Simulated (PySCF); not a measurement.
Isomers C$_{6}$H$_{6}$FN:

A. SMILES C=C/C(C)=C(/F)C#N
B. SMILES C1(F)=CNC(C=C)=C1
C. 3-fluoroaniline (Nc1cccc(F)c1)

Spectrum 1. 1H NMR (300 MHz, computed): δ 7.15 (m, 1H), 5.93 (m, 1H), 5.92 (m, 1H), 2.11 (s, 3H). 13C{1H} NMR (computed): δ 144.3 (C), 143.3 (C), 140.2 (CH), 128.5 (CH2), 116.8 (C), 12.1 (CH3).

Spectrum 2. 1H NMR (300 MHz, computed): δ 7.35 (m, 1H), 6.55 (m, 1H), 6.42 (d, 1H), 6.40 (m, 1H), 3.51 (br s, 2H). 13C{1H} NMR (computed): δ 174.6 (C), 153.8 (C), 136.5 (CH), 111.8 (CH), 108.9 (CH), 103.8 (CH).

Spectrum 3. 1H NMR (300 MHz, computed): δ 6.93 (br s, 1H), 6.64 (m, 1H), 6.40 (m, 1H), 6.28 (m, 1H), 5.89 (m, 1H), 5.32 (m, 1H). 13C{1H} NMR (computed): δ 163.6 (C), 133.7 (CH), 131.6 (C), 115.7 (CH2), 105.1 (CH), 98.6 (CH).

Computed data (PySCF 2.14): GFN2-xTB structure, shieldings: GIAO PBE0/pcSseg-1. Non-relativistic, averaged over atoms made equivalent by symmetry, fast rotation or ring inversion, gas phase, one computed conformer.

Shifts are taken against calculated references (same method and geometry level): 1H (σ = 31.72 ppm) and 13C (σ = 186.93 ppm) against TMS. Splittings of carbon signals by F and P are missing where no couplings were computed. Where no couplings were computed, multiplicities follow the n + 1 count of equivalent neighbours, and m marks all less simple cases (inequivalent or close neighbours, rings, F or P nearby). Shifts are as computed. Against solution values, carbons near 30 ppm lie about +3 ppm off and those near 130 ppm about +5 ppm (rms about the fit 2.1 ppm; single classes can miss by 10 ppm). Of 1328 compounds with measured shifts, 309 miss one by over three times the rms of a fit or turn the order of signals round; such compounds aren't used in these exercises. Signals without a measured value on file couldn't be tested in this way; 1H shifts scatter by 0.2 ppm about their fit, and single ones miss by 0.5 ppm. OH and NH positions are gas-phase values without hydrogen bonding to other molecules.

Q: Match each spectrum to its structure.

A: 1–A, 2–C, 3–B.

- Spectrum 1 (A): 6 13C signals; δC 144.3 is a fully substituted alkene carbon; δC 143.3 is a fully substituted alkene carbon.
- Spectrum 2 (C): 6 13C signals; δC 174.6 is an aromatic carbon bearing fluorine; δC 153.8 is an aromatic carbon bearing nitrogen.
- Spectrum 3 (B): 6 13C signals; δC 163.6 is an aromatic carbon bearing fluorine; δC 133.7 is an alkene CH.

Time and hardware: 3 timed runs behind this (PBE0/pcSseg-1 NMR shielding; inputs of 14 atoms) needed 16 to 19 s of wall time each, on one thread of various Arm Neoverse and Intel Xeon processors. The hosts were shared with other jobs.
